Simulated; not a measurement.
Species: Hg IV. Configuration: [Xe] 4f14 5d8.75 6p0.25 (fractional occupations, a model configuration). All-electron calculation, Dirac Kohn-Sham, XLYP, spin-unpolarised, spherical densities, finite nucleus; open shells fill j = l - 1/2 first; Fermi nuclear charge, rms radius 5.4648 fm. Program: a radial shooting solver on a logarithmic mesh with Libxc functionals.

Normalised radial functions P(r) = r R(r) (large component), r in bohr:

r           5p1/2    5d5/2
0.002113   0.0227   0.0000
0.002864   0.0321   0.0001
0.003882   0.0458   0.0003
0.005261   0.0658   0.0006
0.007073   0.0936   0.0015
0.009585   0.1330   0.0033
0.01299    0.1842   0.0075
0.01761    0.2436   0.0162
0.02386    0.2976   0.0337
0.03234    0.3173   0.0665
0.04383    0.2585   0.1212
0.0594     0.0824   0.1988
0.0805    -0.1911   0.2803
0.1091    -0.4217   0.3116
0.1479    -0.3744   0.2142
0.2004     0.0568  -0.0462
0.2716     0.5645  -0.3550
0.3681     0.5621  -0.4551
0.4988    -0.1317  -0.1696
0.676     -0.9453   0.3735
0.9089    -1.1963   0.8190
1.232     -0.8519   0.9359
1.669     -0.3716   0.7319
2.263     -0.0961   0.4114
3.066     -0.0131   0.1593
4.156     -0.0008   0.0379
5.632     0.0000   0.0045
7.633     0.0000   0.0002

5p1/2: eigenvalue -115.05 eV, 3 radial nodes at r = 0.0656, 0.194, 0.477 bohr, <r> = 0.967 bohr, 90 % of the charge inside 1.40 bohr. 5d5/2: eigenvalue -42.439 eV, 2 radial nodes at r = 0.192, 0.553 bohr, <r> = 1.40 bohr, 90 % of the charge inside 2.12 bohr.

Cost: the calculation behind this took 0.18 s (wall time) on one thread (processor not recorded).
